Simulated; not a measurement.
The numbers below are computed, except where a source is named.
The radium ion Ra39+, 49 electrons, occupied as [Kr] 4d10 4f3.

Code: a radial shooting solver on a logarithmic mesh with Libxc functionals. Model: scalar-relativistic Kohn-Sham, LDA (Slater exchange, VWN5 correlation), spin-polarised, spherical densities, finite nucleus; open shells are filled with parallel spins first (spin-orbit coupling, left out, can overturn this in heavy ions); Fermi nuclear charge, rms radius 5.7211 fm.

Energy parts (eV):
part                       energy
total                  -654836.43
kinetic                 759580.43
electron-nucleus      -1567495.52
Hartree                 162829.87
exchange-correlation     -9751.22

Orbitals (lengths in bohr, moments of r in powers of bohr):
| orbital | occ. | eigenvalue (eV) | <r^4> |
|---|---|---|---|
| 1s up | 1 | -105624.7 | 2.480e-07 |
| 1s down | 1 | -105624.7 | 2.480e-07 |
| 2s up | 1 | -20706.93 | 0.00003469 |
| 2s down | 1 | -20706.64 | 0.00003468 |
| 2p up | 3 | -17712.48 | 0.00003026 |
| 2p down | 3 | -17712.23 | 0.00003025 |
| 3s up | 1 | -6312.695 | 0.001204 |
| 3s down | 1 | -6307.859 | 0.001202 |
| 3p up | 3 | -5468.827 | 0.001379 |
| 3p down | 3 | -5463.836 | 0.001376 |
| 3d up | 5 | -4689.488 | 0.001048 |
| 3d down | 5 | -4685.558 | 0.001045 |
| 4s up | 1 | -2595.764 | 0.02044 |
| 4s down | 1 | -2589.257 | 0.02050 |
| 4p up | 3 | -2299.756 | 0.02572 |
| 4p down | 3 | -2293.666 | 0.02581 |
| 4d up | 5 | -1996.286 | 0.02819 |
| 4d down | 5 | -1990.237 | 0.02833 |
| 4f up | 3 | -1695.198 | 0.02324 |
| 4f down | 0 | -1688.132 | 0.02344 |
| 5s up | 0 | -1387.130 | 0.1988 |
| 5s down | 0 | -1384.160 | 0.1998 |
| 5p up | 0 | -1262.552 | 0.2510 |
| 5p down | 0 | -1259.871 | 0.2525 |

The highest occupied level is 4f up at -1695.2 eV. The spin density at the nucleus is -45.01 e/bohr^3 (1s 0.01, 2s -13.59, 3s -84.99, 4s 53.56).

The calculation behind this took 0.22 s of wall time on one thread (processor not recorded).
